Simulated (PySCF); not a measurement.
di-tert-butyl telluride (C₈H₁₈Te), SMILES CC(C)(C)[Te]C(C)(C)C. Coordinates come from a B3LYP-D3(BJ)/def2-SVP optimisation. The def2 effective core potentials stand for the cores of Te; spin–orbit coupling is left out.

Computed equilibrium geometry at B3LYP-D3(BJ)/def2-SVP (PySCF confirms it by a frequency run) as Cartesian coordinates in Å, and its point group:
point group C2.
```xyz
27

C     -2.9387     0.3811     0.4430
C     -1.7755     0.0000    -0.4769
C     -1.9933    -1.3992    -1.0530
C     -1.6154     1.0356    -1.5870
Te     0.0000     0.0000     0.8963
C      1.7755     0.0000    -0.4769
C      2.9387    -0.3811     0.4430
C      1.9933     1.3992    -1.0530
C      1.6154    -1.0356    -1.5870
H     -3.0492    -0.3260     1.2808
H     -2.8177     1.3932     0.8578
H     -3.8825     0.3602    -0.1319
H     -2.9080    -1.4036    -1.6755
H     -1.1569    -1.7204    -1.6887
H     -2.1202    -2.1477    -0.2572
H     -1.4260     2.0411    -1.1837
H     -2.5451     1.0770    -2.1846
H     -0.7981     0.7805    -2.2766
H      2.8177    -1.3932     0.8578
H      3.8825    -0.3602    -0.1319
H      3.0492     0.3260     1.2808
H      2.9080     1.4036    -1.6755
H      2.1202     2.1477    -0.2572
H      1.1569     1.7204    -1.6887
H      2.5451    -1.0770    -2.1846
H      1.4260    -2.0411    -1.1837
H      0.7981    -0.7805    -2.2766
```
Charge 0, spin multiplicity 1.
